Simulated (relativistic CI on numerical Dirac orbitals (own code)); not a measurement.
Computed by Dirac-Coulomb-Breit CI, KLI orbitals optimised for each configuration, model QED, unscaled Slater integrals (own radial code, finite nucleus).

The strongest absorption lines from the ground level of an ion, among the configurations computed and to levels below about 3690 eV (vacuum wavelength in Å, gf): 3.4695 (3), 3.4807 (5.4), 3.4809 (5.1), 3.4957 (0.66), 3.4975 (1.8), 3.7550 (0.55), 3.7940 (0.99), 18.445 (0.7).

Which ion is it?
A. At LIX
B. Th LXVI
C. Th LXII
D. Th LXIV

D. Th LXIV has 27 electrons and the ground level 3s2 3p6 3d9 2D_5/2; the strongest line goes to 3s2 3p6 3d8 4f 2F°_7/2. The pattern of lines fixes the number of electrons, and along that sequence the line energies rise steadily with the charge (about as its square where n changes within one kind of shell, about linearly where n is kept but much faster in heavy ions where fine structure, which grows about as Z⁴, sets the gap, and irregularly where shells cross), which fixes Z. Configurations outside the model, such as inner-shell arrays, can give stronger lines. At this charge energies of transitions that change n are usually good to better than 1 %, and those within a shell (Δn = 0) to a few per cent.

LS names give the leading component of a level, which can be under half, so a name can repeat, a term be missing and a line seem to break the LS rules.

Timing: the calculation behind this took 1.1 s of wall time on one thread (processor not recorded).
